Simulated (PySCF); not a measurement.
Gas-phase equilibrium of 1 mol NH3, 0.59 mol H2 at 1000 K and 10.0 bar, among 8 species (NH, N2, H, H2, N2H2, N, NH3, NH2). Only gases are allowed; each row takes one source of thermochemistry for all species, and Cantera finds the minimum.

Energies from PySCF, thermal terms from the rigid-rotor harmonic-oscillator model, ideal gas at 1 bar. The comparison is the NASA 1993 polynomial table, which mixes measured and estimated data. † marks an energy on the PBE0/def2-TZVP geometry and frequencies. CCSD(T) freezes the core. The species in the table below are closed-shell singlets. CCSD(T) isn't extrapolated to the basis-set limit. The harmonic model lacks anharmonicity and excited electronic states, which grow with temperature; levels with a mode under 35 cm⁻¹ are left out.

Molecules larger than those listed are left out. Table species left out: N2H4.

Mole fractions:

| thermochemistry | x H2 | x N2 | x NH3 |
|---|---|---|---|
| table | 0.81 | 0.19 | 0.0018 |
| BLYP/def2-TZVP† | 0.81 | 0.19 | 0.00017 |
| CCSD(T)/def2-SVP† | 0.81 | 0.19 | 0.00010 |
| CCSD(T)/def2-TZVPP† | 0.81 | 0.19 | 0.00086 |
| M06-2X/def2-TZVP† | 0.81 | 0.19 | 0.00088 |
| PBE0/def2-QZVP† | 0.78 | 0.18 | 0.034 |
| r2SCAN/def2-TZVP† | 0.80 | 0.19 | 0.0032 |
The most sensitive of these is NH3: it spans a factor of 10^2.5 over these rows; at this temperature one factor of ten is RT ln 10 = 19 kJ/mol.
